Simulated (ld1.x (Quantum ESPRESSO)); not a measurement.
**Logarithmic derivatives: chromium (Cr), PAW**

Cr, PAW, made with ld1.x (Quantum ESPRESSO) 7.5 (PBE, fully relativistic). Core [Ne], reference 3s2 3p6 3d5 4s1 4p0. Waves: 3s (bound): rcut 1.40, rcutus 1.55 bohr; 4s (bound): rcut 1.40, rcutus 1.55 bohr; 3p (bound): rcut 1.40, rcutus 1.70 bohr; 4p (bound, empty): rcut 1.40, rcutus 1.70 bohr; 3d (bound): rcut 1.80, rcutus 1.95 bohr; 3d channel at 1.45 Ry: rcut 1.80, rcutus 1.95 bohr. Local part: all-electron potential smoothed inside 1.85 bohr (lloc = -1). Core correction: a·sin(br)/r model core, default radius (ld1.x builds one for every PAW set, though the input has nlcc=.false.). Augmentation charge: GAUSS, radius 1.60 bohr.

Open shells are filled in proportion to 2j + 1 (rel_dist='average').

The phase is arctan(r·u′/u) with u = r·R(r), unwrapped; energies in Ry, scanned from -7 to 5 Ry. A pole is an energy at which the radial function vanishes at the test radius. The pseudo phase is shifted by a multiple of π to meet the all-electron one at the reference energy, and phase errors are pseudo minus all-electron; the curves can meet again beyond the range given. Levels narrower than the energy grid can be missing from the lists of poles.

Q: For each channel, where are the poles, and over which energies does the pseudopotential scatter like the atom?

A:

| channel | radius (bohr) | reference energy (Ry) | poles, all-electron | poles, pseudo | unbroken range about the reference energy with phases within 0.05 rad | phase error 1 Ry above the reference energy (rad) |
| --- | --- | --- | --- | --- | --- | --- |
| s | 2.15 | -0.29 | -5.36, 4.51 | -5.36, 4.33 | the whole range | -0.003 |
| p1/2 | 2.15 | -0.07 | -3.25 | -3.25 | the whole range | -0.002 |
| p3/2 | 2.15 | -0.07 | -3.17 | -3.17 | the whole range | -0.002 |
| d3/2 | 2.15 | -0.22 | 0.26 | 0.26 | the whole range | -0.000 |
| d5/2 | 2.15 | -0.21 | 0.27 | 0.27 | the whole range | -0.000 |

The ghost test of this file was not conclusive.

Phases in the p1/2 channel:

| E (Ry) | all-electron | pseudo |
| --- | --- | --- |
| -7.00 | 1.381 | 1.381 |
| -6.74 | 1.376 | 1.376 |
| -6.48 | 1.371 | 1.371 |
| -6.22 | 1.366 | 1.365 |
| -5.96 | 1.359 | 1.359 |
| -5.70 | 1.352 | 1.352 |
| -5.44 | 1.344 | 1.344 |
| -5.18 | 1.334 | 1.334 |
| -4.92 | 1.323 | 1.322 |
| -4.66 | 1.307 | 1.307 |
| -4.40 | 1.286 | 1.286 |
| -4.14 | 1.251 | 1.251 |
| -3.88 | 1.177 | 1.177 |
| -3.62 | 0.846 | 0.846 |
| -3.36 | -1.393 | -1.393 |
| -3.10 | -1.667 | -1.667 |
| -2.84 | -1.738 | -1.738 |
| -2.58 | -1.776 | -1.776 |
| -2.32 | -1.804 | -1.804 |
| -2.06 | -1.827 | -1.827 |
| -1.80 | -1.851 | -1.851 |
| -1.54 | -1.874 | -1.875 |
| -1.28 | -1.901 | -1.901 |
| -1.02 | -1.930 | -1.930 |
| -0.76 | -1.965 | -1.965 |
| -0.50 | -2.007 | -2.007 |
| -0.24 | -2.059 | -2.059 |
| 0.02 | -2.126 | -2.126 |
| 0.28 | -2.216 | -2.216 |
| 0.54 | -2.341 | -2.341 |
| 0.80 | -2.520 | -2.521 |
| 1.06 | -2.778 | -2.781 |
| 1.32 | -3.123 | -3.129 |
| 1.58 | -3.500 | -3.508 |
| 1.84 | -3.819 | -3.828 |
| 2.10 | -4.050 | -4.058 |
| 2.36 | -4.209 | -4.217 |
| 2.62 | -4.321 | -4.329 |
| 2.88 | -4.402 | -4.410 |
| 3.14 | -4.464 | -4.471 |
| 3.40 | -4.512 | -4.519 |
| 3.66 | -4.551 | -4.559 |
| 3.92 | -4.583 | -4.591 |
| 4.18 | -4.610 | -4.619 |
| 4.44 | -4.633 | -4.643 |
| 4.70 | -4.654 | -4.664 |
| 4.96 | -4.672 | -4.683 |

A run of the calculation behind this needed 5 s of wall time on one thread (processor not recorded).
